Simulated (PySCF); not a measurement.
All values below come from PySCF with PBE-D3(BJ)/def2-TZVP // B3LYP-D3(BJ)/def2-TZVP. All species are isolated molecules in the gas phase. One relaxed conformer stands for a flexible species; it need not be the lowest. Delta-SCF ions had no search for a lower state. 

Reference species (SMILES): `COB=O` (neutral, multiplicity 1).

```json
{
  "HOMO": "-7.37 eV",
  "HOMO–LUMO gap": "6.58 eV",
  "vertical ionisation energy (Delta-SCF)": "11.11 eV"
}
```

Changed species: `BC(=O)O`.

Question: What does the change do to the HOMO, HOMO–LUMO gap and vertical ionisation energy (Delta-SCF)?

Answer: the HOMO goes up by 0.55 eV, to -6.82 eV; the HOMO–LUMO gap falls by 2.81 eV, to 3.77 eV; the vertical ionisation energy (Delta-SCF) drops by 0.53 eV, to 10.58 eV.
